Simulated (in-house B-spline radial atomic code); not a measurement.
No²⁺. Computed with a B-spline radial atomic code. Model: all-electron spherical atom, spin shells full or empty, radial basis limit, no spin-orbit coupling, Breit or QED, empty-state partial waves extrapolated as (l+1/2)^-4, RPA, G0W0 and static COHSEX of the highest shell as one setting changes (uncorrelated shells keep exact exchange).

Empty levels are discrete states of a finite basis, so the steps are uneven.

Without the two-electron picture change, core correlation of heavy ions comes too large.

Given: element No; charge 2; filled core Rn; hamiltonian one-electron scalar X2C; mean-field start PBE; highest l of empty states 9; nuclear rms radius 5.8989 fm; lowest nl shells left uncorrelated 14; highest mean-field shell 5f; box radius 17.55 bohr.

Shell: 5f 7 7 (electrons up and down).

```tsv
highest empty level kept (hartree)	RPA correlation energy (hartree)	G0W0 level (eV)	G0W0 minus most complete (meV)	COHSEX level (eV)	linearised minus solved G0W0 (meV)
3	-0.66071	-26.124	2020.3	-27.818	-83.8
6	?	?	?	?	?
10.5	-1.2772	-27.39	754.4	-31.096	-133
18	-1.4056	-27.663	482.2	-32.093	-146.1
30	-1.5165	-27.928	216.3	-33.125	-160.7
54	-1.5605	-28.047	98.2	-33.626	-167.9
90	-1.5838	-28.113	31.2	-33.941	-172
180	-1.5924	-28.139	5.9	-34.066	-173.6
360	-1.5937	-28.143	2	-34.09	-173.9
750	?	?	?	?	?
1800	-1.5944	-28.145	0.1	-34.102	-174
6000	-1.5944	-28.145	0	-34.103	-174
```

Q: What follows for highest empty level kept = 750?

A: RPA correlation energy -1.5942 hartree; G0W0 level -28.144 eV; G0W0 minus most complete 0.7 meV; COHSEX level -34.098 eV; linearised minus solved G0W0 -174 meV.

Q: What follows for highest empty level kept = 6?

A: RPA correlation energy -1.0794 hartree; G0W0 level -26.993 eV; G0W0 minus most complete 1151.8 meV; COHSEX level -29.894 eV; linearised minus solved G0W0 -116.5 meV.

Time and hardware: 12 timed runs behind this took 1.5 to 2.1 s of wall time each (median 1.8 s), on one thread of Arm Neoverse N1. The hosts were shared with other jobs.
